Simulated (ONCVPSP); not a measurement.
**Pseudopotential generation for nobelium: ONCV, LDA (Perdew-Wang 92), scalar-relativistic.**

The input file (ONCVPSP 4.0.1):

```
# ATOM AND REFERENCE CONFIGURATION
# atsym  z   nc   nv     iexc    psfile
  No 102.00   14    4  -001012      upf
#
#   n    l    f
    1    0    2.00
    2    0    2.00
    2    1    6.00
    3    0    2.00
    3    1    6.00
    3    2   10.00
    4    0    2.00
    4    1    6.00
    4    2   10.00
    4    3   14.00
    5    0    2.00
    5    1    6.00
    5    2   10.00
    5    3   14.00
    6    0    2.00
    6    1    6.00
    7    0    1.00
    7    1    1.00
#
# PSEUDOPOTENTIAL AND OPTIMIZATION
# lmax
    2
#
#   l,   rc,      ep,       ncon, nbas, qcut
    0    1.85    0.00    4    8    5.00
    1    2.70    0.00    5    9    5.40
    2    2.85    0.12    4    7    3.90
#
# LOCAL POTENTIAL
# lloc, lpopt,  rc(5),   dvloc0
    4    4    1.75    6.00
#
# VANDERBILT-KLEINMAN-BYLANDER PROJECTORs
# l, nproj, debl
    0    2    3.50
    1    2    3.60
    2    2    3.90
#
# MODEL CORE CHARGE
# icmod, fcfact, rcfact
    3    4.75    1.15
#
# LOG DERIVATIVE ANALYSIS
# epsh1, epsh2, depsh
   -4.00    5.00    0.02
#
# OUTPUT GRID
# rlmax, drl
    6.00    0.01
#
# TEST CONFIGURATIONS
# ncnf
    4
# nvcnf
#   n    l    f
    4
    6    0    2.00
    6    1    6.00
    7    0    2.00
    7    1    0.00
#
    4
    6    0    2.00
    6    1    6.00
    7    0    1.00
    7    1    0.00
#
    4
    6    0    2.00
    6    1    6.00
    7    0    0.00
    7    1    0.00
#
    5
    6    0    2.00
    6    1    6.00
    7    0    1.00
    7    1    0.00
    6    2    1.00
#
```

Command:

```bash
oncvpsp.x < No.dat > No.out
```

Output (shortened: citation, most of the input echo, consistency checks and plot data are left out):

```
ONCVPSP  (Optimized Norm-Conservinng Vanderbilt PSeudopotential)
scalar-relativistic version 4.0.1

#   n    l    f        energy (Ha)
    1    0    2.00    -5.5259107E+03
    2    0    2.00    -1.0766310E+03
    2    1    6.00    -8.5444579E+02
    3    0    2.00    -2.8033660E+02
    3    1    6.00    -2.2017300E+02
    3    2   10.00    -1.7673136E+02
    4    0    2.00    -7.5438441E+01
    4    1    6.00    -5.5911341E+01
    4    2   10.00    -3.9367524E+01
    4    3   14.00    -2.2838971E+01
    5    0    2.00    -1.7500595E+01
    5    1    6.00    -1.1185812E+01
    5    2   10.00    -5.4607610E+00
    5    3   14.00    -2.9545650E-01
    6    0    2.00    -2.4419693E+00
    6    1    6.00    -1.0276581E+00
    7    0    1.00    -2.0729249E-01
    7    1    1.00    -6.3397131E-02

Reference configufation results
  iterations    39
  all-electron total energy (Ha)   -3.65747344D+04

Begin loop to  construct optimized pseudo wave functions
and semi-local pseudopoentials for all angular momenta

Calculating optimized projector #   1

 for l=   0

    Fraction of norm inside rc  0.939007
    Optimizing pswf for qcut=   4.99 a_B^-1,  ecut=  12.46 Ha
    Residual kinetic energy error=  7.02D-04 Ha

    Energy error per electron        Cutoff
         Ha          eV             Ha
         0.01000     0.27211        8.36
         0.00100     0.02721       11.91
         0.00010     0.00272       45.76
         0.00001     0.00027       56.74

Calculating optimized projector #   2

 for l=   0

    Fraction of norm inside rc  0.051651
    Optimizing pswf for qcut=   4.99 a_B^-1,  ecut=  12.46 Ha
    Residual kinetic energy error=  3.93D-04 Ha

    Energy error per electron        Cutoff
         Ha          eV             Ha
         0.01000     0.27211        4.48
         0.00100     0.02721       10.97
         0.00010     0.00272       21.05
         0.00001     0.00027       57.48

Calculating optimized projector #   1

 for l=   1

    Fraction of norm inside rc  0.963860
    Optimizing pswf for qcut=   5.41 a_B^-1,  ecut=  14.62 Ha
    Residual kinetic energy error=  3.87D-07 Ha

    Energy error per electron        Cutoff
         Ha          eV             Ha
         0.01000     0.27211        5.49
         0.00100     0.02721        7.13
         0.00010     0.00272        8.47
         0.00001     0.00027        9.60

Calculating optimized projector #   2

 for l=   1

    Fraction of norm inside rc  0.038905
    Optimizing pswf for qcut=   5.41 a_B^-1,  ecut=  14.62 Ha
    Residual kinetic energy error=  2.97D-07 Ha

    Energy error per electron        Cutoff
         Ha          eV             Ha
         0.01000     0.27211        3.35
         0.00100     0.02721        5.17
         0.00010     0.00272        6.70
         0.00001     0.00027        8.61

WARNING wellstate: moderately localized bound state found for n= 6 l=  2
WARNING scattering state with energy  0.05000000
WARNING will be used for the first projector

   Wellstate for l =  2  n =  7
     eigenvalue =   0.0500
     asymptotic potential =   0.5500
     half-point radius = 20.7118

   Wellstate for l =  2  n = 10
     eigenvalue =   3.9500
     asymptotic potential =   4.4500
     half-point radius =  5.0942

Calculating optimized projector #   1

 for l=   2

    Fraction of norm inside rc  0.104997
    Optimizing pswf for qcut=   3.91 a_B^-1,  ecut=   7.63 Ha
    Residual kinetic energy error=  2.64D-05 Ha

    Energy error per electron        Cutoff
         Ha          eV             Ha
         0.01000     0.27211        3.29
         0.00100     0.02721        5.18
         0.00010     0.00272        6.80
         0.00001     0.00027       10.92

Calculating optimized projector #   2

 for l=   2

    Fraction of norm inside rc  0.139278
    Optimizing pswf for qcut=   3.91 a_B^-1,  ecut=   7.63 Ha
    Residual kinetic energy error=  4.22D-03 Ha

    Energy error per electron        Cutoff
         Ha          eV             Ha
         0.01000     0.27211        7.20
         0.00100     0.02721        9.18
         0.00010     0.00272       22.40
         0.00001     0.00027       27.17

Construct Vanderbilt / Kleinmman-Bylander projectors

B matrix Hermiticity error, ll=   0
   1   2    2.9373E-04

  Orthonormal projector coefficients -3.2861E+00  2.1836E+00

B matrix Hermiticity error, ll=   1
   1   2    5.4407E-05

  Orthonormal projector coefficients -2.7070E+00  5.6094E-01

B matrix Hermiticity error, ll=   2
   1   2    7.0990E-05

  Orthonormal projector coefficients  4.0794E+00 -1.6566E+00

Model core correction analysis
  based on d2Exc/dn_idn_j

d2excae - all-electron derivatives

   -1.923282D-02   -1.529312D-02   -1.503010D-03   -5.159882D-04
   -1.529307D-02   -1.786850D-02   -4.619084D-03   -9.629646D-04
   -1.502940D-03   -4.618038D-03   -2.659240D-02   -1.643950D-02
   -5.159921D-04   -9.628856D-04   -1.643466D-02   -2.515354D-02

d2excps - pseudofunction derivatives with no core correction

   -5.094142D-02   -3.252519D-02   -3.812349D-03   -1.218052D-03
   -3.252718D-02   -3.043746D-02   -6.626082D-03   -1.480468D-03
   -3.812851D-03   -6.624238D-03   -3.015656D-02   -1.748144D-02
   -1.218217D-03   -1.480409D-03   -1.747907D-02   -2.567260D-02

rms 2nd derivative error    1.058527E-02

rmatch, rhocmatch    1.4425    2.8747

Teter function model core charge with specified parameters

d2excps - pseudofunction derivatives with core correction

   -3.257555D-02   -2.337214D-02   -2.584777D-03   -8.351455D-04
   -2.337221D-02   -2.420302D-02   -6.079436D-03   -1.257330D-03
   -2.584668D-03   -6.077535D-03   -3.002683D-02   -1.745590D-02
   -8.351703D-04   -1.257241D-03   -1.745352D-02   -2.566242D-02

rms 2nd derivative error    4.807567E-03

Pseudoatom total energy  -35.046422

Diagnostic tests using Vanderbilt-Kleinman-Bylander pseudopotentials
  1 or more projectors used as specified by nproj input data

   l    rcore       rmatch      e in        delta e   norm test  slope test

   0   1.8545325   1.9108401  -2.4419693   0.0000092   1.0001985   1.0001941
   0   1.8545325   1.9108401  -0.2072925   0.0000034   1.0000441   1.0000349

   1   2.7033808   2.7854613  -1.0276581   0.0000011   1.0001354   1.0001333
   1   2.7033808   2.7854613  -0.0633971   0.0000006   1.0000171   1.0000135

   2   2.8529164   2.9395372   0.0500000   0.0000021   1.0000447   1.0000447
   2   2.8529164   2.9395372   3.9500000   0.0000159   1.0002367   1.0002367

 Testing for bound ghosts
   n   l    E NL Schr. Eq   E Basis Diag.   E Cutoff

   1   0       -2.441960       -2.441958     76.89
   2   0       -0.207289       -0.159606     76.89

   2   1       -1.027657       -1.027649     54.39
   3   1       -0.063397       -0.032116     54.39

   3   2       -0.064960       -0.060279     31.82

 Testing for highly-localized positive-energy ghosts
       l    <radius>/rc     E Basis Diag.   E Cutoff

Test configuration 0

   n   l     f        eae           eps        diff
   1   0  2.0000-5525.91070188
   2   0  2.0000-1076.63096437
   2   1  6.0000 -854.44578783
   3   0  2.0000 -280.33660263
   3   1  6.0000 -220.17300235
   3   2 10.0000 -176.73136026
   4   0  2.0000  -75.43844070
   4   1  6.0000  -55.91134122
   4   2 10.0000  -39.36752425
   4   3 14.0000  -22.83897119
   5   0  2.0000  -17.50059535
   5   1  6.0000  -11.18581180
   5   2 10.0000   -5.46076098
   5   3 14.0000   -0.29545650
   6   0  2.0000   -2.44196935   -2.44196014    9.21D-06
   6   1  6.0000   -1.02765811   -1.02765701    1.09D-06
   7   0  1.0000   -0.20729249   -0.20728905    3.44D-06
   7   1  1.0000   -0.06339713   -0.06339654    5.90D-07

    Total energies and differences
      AE_ref= -3.65747344D+04  AE_tst= -3.65747344D+04  dif=  0.00D+00
      PS_ref= -3.50464217D+01  PS_tst= -3.50464217D+01  dif=  6.96D-13
      PSP excitation error= -6.96D-13

Test configuration 1

   n   l     f        eae           eps        diff
   1   0  2.0000-5525.83381941
   2   0  2.0000-1076.55466094
   2   1  6.0000 -854.36950566
   3   0  2.0000 -280.26077495
   3   1  6.0000 -220.09718257
   3   2 10.0000 -176.65552600
   4   0  2.0000  -75.36247391
   4   1  6.0000  -55.83535253
   4   2 10.0000  -39.29153601
   4   3 14.0000  -22.76304460
   5   0  2.0000  -17.42449048
   5   1  6.0000  -11.10955767
   5   2 10.0000   -5.38424631
   5   3 14.0000   -0.21854534
   6   0  2.0000   -2.36382272   -2.35672152    7.10D-03
   6   1  6.0000   -0.95038470   -0.94575471    4.63D-03
   7   0  2.0000   -0.15969232   -0.15965103    4.13D-05

    Total energies and differences
      AE_ref= -3.65747344D+04  AE_tst= -3.65748700D+04  dif= -1.36D-01
      PS_ref= -3.50464217D+01  PS_tst= -3.51822858D+01  dif= -1.36D-01
      PSP excitation error=  2.20D-04

Test configuration 2

   n   l     f        eae           eps        diff
   1   0  2.0000-5526.09544946
   2   0  2.0000-1076.81538571
   2   1  6.0000 -854.63022742
   3   0  2.0000 -280.52070838
   3   1  6.0000 -220.35710550
   3   2 10.0000 -176.91546896
   4   0  2.0000  -75.62254103
   4   1  6.0000  -56.09544664
   4   2 10.0000  -39.55162644
   4   3 14.0000  -23.02304513
   5   0  2.0000  -17.68469844
   5   1  6.0000  -11.36996927
   5   2 10.0000   -5.64501572
   5   3 14.0000   -0.47980309
   6   0  2.0000   -2.62662482   -2.62944629   -2.82D-03
   6   1  6.0000   -1.21213447   -1.21425725   -2.12D-03
   7   0  1.0000   -0.37174964   -0.37157990    1.70D-04

    Total energies and differences
      AE_ref= -3.65747344D+04  AE_tst= -3.65746068D+04  dif=  1.28D-01
      PS_ref= -3.50464217D+01  PS_tst= -3.49188994D+01  dif=  1.28D-01
      PSP excitation error=  5.09D-05

Test configuration 3

   n   l     f        eae           eps        diff
   1   0  2.0000-5526.39616157
   2   0  2.0000-1077.11456635
   2   1  6.0000 -854.92939905
   3   0  2.0000 -280.81857478
   3   1  6.0000 -220.65495287
   3   2 10.0000 -177.21334971
   4   0  2.0000  -75.92060708
   4   1  6.0000  -56.39355182
   4   2 10.0000  -39.84972308
   4   3 14.0000  -23.32099571
   5   0  2.0000  -17.98293057
   5   1  6.0000  -11.66850456
   5   2 10.0000   -5.94407943
   5   3 14.0000   -0.77926882
   6   0  2.0000   -2.92843957   -2.94574777   -1.73D-02
   6   1  6.0000   -1.51131072   -1.52270508   -1.14D-02

    Total energies and differences
      AE_ref= -3.65747344D+04  AE_tst= -3.65741216D+04  dif=  6.13D-01
      PS_ref= -3.50464217D+01  PS_tst= -3.44350113D+01  dif=  6.11D-01
      PSP excitation error=  1.36D-03

Test configuration 4

   n   l     f        eae           eps        diff
   1   0  2.0000-5525.84775442
   2   0  2.0000-1076.56728478
   2   1  6.0000 -854.38211549
   3   0  2.0000 -280.27342239
   3   1  6.0000 -220.10983192
   3   2 10.0000 -176.66808539
   4   0  2.0000  -75.37511973
   4   1  6.0000  -55.84797817
   4   2 10.0000  -39.30412774
   4   3 14.0000  -22.77565454
   5   0  2.0000  -17.43679801
   5   1  6.0000  -11.12172544
   5   2 10.0000   -5.39611020
   5   3 14.0000   -0.22986983
   6   0  2.0000   -2.37433436   -2.36953205    4.80D-03
   6   1  6.0000   -0.96173505   -0.95831927    3.42D-03
   7   0  1.0000   -0.17188856   -0.17189089   -2.33D-06
   6   2  1.0000   -0.02777063   -0.02755053    2.20D-04

    Total energies and differences
      AE_ref= -3.65747344D+04  AE_tst= -3.65747260D+04  dif=  8.37D-03
      PS_ref= -3.50464217D+01  PS_tst= -3.50377917D+01  dif=  8.63D-03
      PSP excitation error= -2.56D-04
```

The run took about 9.2 s on one core of a shared server CPU.
